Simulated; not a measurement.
The cluster Si4C, relaxed as a singlet with RKS B3LYP-D4/def2-SVP, starting from the GFN2-xTB geometry. Force threshold 0.02 eV/Å.

Another isomer (singlet) lies 4.48 eV lower at PBE0-D4/def2-TZVP; other spin states weren't run for this one.

Start:

```xyz
5

Si    1.775   -3.274    1.213
Si   -1.835    3.233   -1.231
Si   -0.798    1.462   -0.544
Si    0.817   -1.449    0.549
C     0.041    0.028    0.012
```

Q: Estimate the energy that the relaxation releases and the steps that it takes.

A: 9.0 kJ/mol, in 5 steps; 3.6 s on 4 threads of Arm Neoverse V1 on a shared host. No frequencies were taken in this run, so the end may be a saddle point.

Q: Does the start keep its bonding?

A: By distances, no bond broke or formed. The bond that changes most is Si4–C5, from 1.75 to 1.70 Å (atoms count from 1).

Q: Predict the relaxed structure.

A: 
```xyz
5

Si    1.772   -3.233    1.206
Si   -1.803    3.212   -1.215
Si   -0.773    1.417   -0.527
Si    0.792   -1.404    0.533
C     0.011    0.007    0.003
```
Bond lengths: 2 × C–Si 1.70 Å; 2 × Si–Si 2.18 Å.
